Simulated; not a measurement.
Reactions of C$_{3}$H$_{5}$NO (`CC(N)=C=O`).

Program: an electronic-structure code. Geometries: PBE0-D4/def2-TZVP. ΔE: electronic, gas phase. CCSD(T)/CBS is the MP2 limit (def2-TZVPP, def2-QZVPP) plus CCSD(T) − MP2 in def2-TZVPP, frozen cores. This one scheme is used for every species. Triplets are unrestricted, without spin–orbit coupling. For Se outer-core shells are correlated without core-valence functions, which leaves a few kJ/mol of doubt a bond. Scalar relativity is left out up to krypton. Each species was taken in one conformer, which may not be the lowest.

Task: Order these by ΔE at CCSD(T)/CBS, lowest first. (An estimate is asked.)
A. `CC(N)=C=O` + H–F → `NC(F)=C=O` + CH₄
B. `CC(N)=C=O` → `COC=C=N`
C. `CC(N)=C=O` → `NC1CC1=O`
D. `CC(N)=C=O` + `CNBCl` → `CNB(C)Cl` + `NC=C=O`
E. `CC(N)=C=O` + `[Cl][Al]([Cl])[SeH]` → `C[Se][Al]([Cl])[Cl]` + `NC=C=O`
F. `CC(N)=C=O` → `NC=C=O` + `[CH2]` (triplet)
G. `CC(N)=C=O` → `CCOC#N`
H. `CC(N)=C=O` + HCl → `CC(Cl)=C=O` + NH₃

Result: D (-37.4 kJ/mol), G (-15.2 kJ/mol), H (-2.3 kJ/mol), E (+18.3 kJ/mol), A (+63.8 kJ/mol), C (+77.0 kJ/mol), B (+108.4 kJ/mol), F (+445.0 kJ/mol).

Largest T1 diagnostic: 0.016, for `NC(F)=C=O`.

Wall times of runs on species here (2 to 12 atoms): PBE0-D4/def2-TZVPP single point (16 runs), 0.15 to 4.7 s each; PBE0-D4/def2-TZVP vibrational analysis (16 runs), 1.2 s to 3.2 min each. They ran on 2 to 4 threads of various AMD EPYC and Arm Neoverse processors (where recorded). Some hosts were shared, so the times are rough. The program was a development build.
